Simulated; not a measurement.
Abridged output of a molecular run:

```
Functional definition: HF
1473 factors; integrals over basis functions are off by at most 1.0e-3 eV
mean field evaluation 1: about -13394.1613 eV, gradient 4.1e1 eV
mean field evaluation 2: about -13394.4167 eV, gradient 4.1e1 eV
mean field evaluation 4: about -13398.5555 eV, gradient 4.0e0 eV
mean field evaluation 8: about -13398.6254 eV, gradient 2.4e-1 eV
mean field -13398.62570317 eV, -492.3904126767 hartree, gradient 2.0e-6 eV, S^2 0.000000; 0 other end points of the search recorded, 0 dependent functions left out
9 core orbitals not correlated: weight in the atoms' cores, before any rotation towards them, 1.000 or more for the frozen orbitals, at most 0.000 for the correlated occupied ones
reference -13398.62570317 eV, -492.3904126767 hartree; 14, 14 occupied and 227, 227 virtual orbitals, 1473 factors
second order -21.99353433 eV of doubles, -0.00000000 eV of singles
cycle   1  -22.43601830 eV  change   -4.4e-1 eV  update   1.0e-1
cycle   2  -22.96110444 eV  change   -5.3e-1 eV  update   2.9e-2
cycle   3  -23.07525296 eV  change   -1.1e-1 eV  update   1.5e-2
cycle   4  -23.06649012 eV  change    8.8e-3 eV  update   3.6e-3
cycle   5  -23.06442166 eV  change    2.1e-3 eV  update   1.6e-3
cycle   6  -23.06499849 eV  change   -5.8e-4 eV  update   6.2e-4
cycle   7  -23.06463493 eV  change    3.6e-4 eV  update   2.4e-4
cycle   8  -23.06457902 eV  change    5.6e-5 eV  update   8.5e-5
cycle   9  -23.06462059 eV  change   -4.2e-5 eV  update   3.3e-5
cycle  10  -23.06461629 eV  change    4.3e-6 eV  update   1.3e-5
perturbative correction -0.89277496 eV, -0.0328088747 hartree
Total energy: -13422.58309442 eV, -493.2708305662 hartree
```

Its atoms:

Cartesian coordinates in Å:
```
B -1.115 0.961 -0.670
C -0.655 0.030 0.411
C 0.757 0.095 1.080
Si 0.747 -0.928 -0.407
F 1.454 -0.447 -1.746
H -2.215 0.843 -1.128
H -0.368 1.779 -1.131
H -1.366 -0.646 0.884
H 1.224 1.075 1.033
H 0.830 -0.364 2.060
H 0.707 -2.398 -0.388
```

Q: Which basis set was used?
A. cc-pV(D+d)Z
B. def2-SVPD
C. def2-TZVPPD
D. def2-TZVPP

A: D. It gives 250 functions.

Q: Write the keys of the input that set method, charge and spin (a neutral closed shell needs none for the last two).

A: 
```yaml
correlation: {method: ccsd_t}
```

Wall time of a run on this molecule (11 atoms): CCSD(T)/def2-TZVPP single point, 3.3 min. It ran on 4 threads of Arm Neoverse N1. The host was shared with other jobs. The program was a development build.
